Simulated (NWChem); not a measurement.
Molecule: C$_{2}$H$_{5}$Ag; SMILES of its parts C=C.[AgH]

```xyz
8

Ag     0.0000     0.0000     0.5616
H      0.0000     0.0000     2.2013
C      0.0000    -0.6761    -1.7148
C      0.0000     0.6761    -1.7148
H      0.9318    -1.2476    -1.7696
H     -0.9318    -1.2476    -1.7696
H     -0.9318     1.2476    -1.7696
H      0.9318     1.2476    -1.7696
```
Atoms are numbered in this order, from 1.

Level: PBE0/def2-SVP with def2 effective core potentials on Ag (NWChem), optimised geometry, unscaled harmonic frequencies. def2 effective core potentials on Ag; no spin-orbit coupling.

List the harmonic frequencies with IR intensities, and the thermochemistry.


```
frequency (cm⁻¹)  IR intensity (km/mol)
----------------  ---------------------
214                                 0.2
235                                22.9
315                                89.3
347                                34.6
438                                69.7
818                                 1.5
986                                 5.6
989                                70.0
1056                                0.0
1213                                0.0
1343                                0.0
1440                               13.1
1651                                2.4
1806                              104.1
3155                                0.2
3167                                1.0
3256                                0.0
3274                                1.0
```

The zero-point energy comes out as 36.7 kcal/mol, the thermal correction to the enthalpy at 298.15 K (with zero-point energy) is 40.5 kcal/mol and the heat capacity Cv comes out as 16.4 cal/(mol K). The entropy at 298.15 K and 1 atm (symmetry number 2) comes out as 71.3 cal/(mol K).

Rigid rotor and harmonic oscillator.
